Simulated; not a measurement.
Values are calculated unless marked as measured or tabulated.
All-electron atom: Zr4+ in [Kr] (the NIST ground configuration).

Level of theory: Dirac Kohn-Sham, exchange-only PBE, spin-unpolarised, spherical densities, finite nucleus; Fermi nuclear charge, rms radius 4.2694 fm (a radial shooting solver on a logarithmic mesh with Libxc functionals).

Energy parts (hartree):
part                   energy
total             -3594.23771
kinetic            3716.21901
electron-nucleus  -8621.40846
Hartree            1421.98178
exchange           -111.03004

Orbitals (lengths in bohr, moments of r in powers of bohr; r(90%) holds 90 % of the orbital's charge):
\begin{tabular}{lrrr}
orbital & occ. & eigenvalue (hartree) & r(90%) \\ \hline
1s1/2 & 2 & -656.3247 & 0.0664 \\
2s1/2 & 2 & -92.24739 & 0.251 \\
2p1/2 & 2 & -84.57714 & 0.227 \\
2p3/2 & 4 & -81.42137 & 0.233 \\
3s1/2 & 2 & -16.37795 & 0.679 \\
3p1/2 & 2 & -13.52377 & 0.690 \\
3p3/2 & 4 & -13.02089 & 0.705 \\
3d3/2 & 4 & -7.98967 & 0.724 \\
3d5/2 & 6 & -7.89771 & 0.730 \\
4s1/2 & 2 & -3.45975 & 1.73 \\
4p1/2 & 2 & -2.67274 & 1.92 \\
4p3/2 & 4 & -2.60218 & 1.96 \\
4d3/2 & 0 & -1.45075 & 2.63 \\
4d5/2 & 0 & -1.44289 & 2.65 \\
5s1/2 & 0 & -1.21546 & 3.84 \\
5p1/2 & 0 & -0.99837 & 4.30 \\
5p3/2 & 0 & -0.98318 & 4.36 \\
\end{tabular}

The highest occupied level is 4p3/2 at -70.809 eV. For comparison, the ionisation energy in NIST's Atomic Spectra Database is 80.35 eV (semi-empirical). In exact Kohn-Sham theory the highest level is minus the ionisation energy, but local and semilocal functionals leave it too shallow, through self-interaction and a potential that decays too fast; potentials with the right tail come closer. The density falls to 0.001 e/bohr^3 at r = 2.91 bohr. The electron density at the nucleus is 7.475e+04 e/bohr^3.

The calculation behind this took 0.11 s of wall time on one thread (processor not recorded).
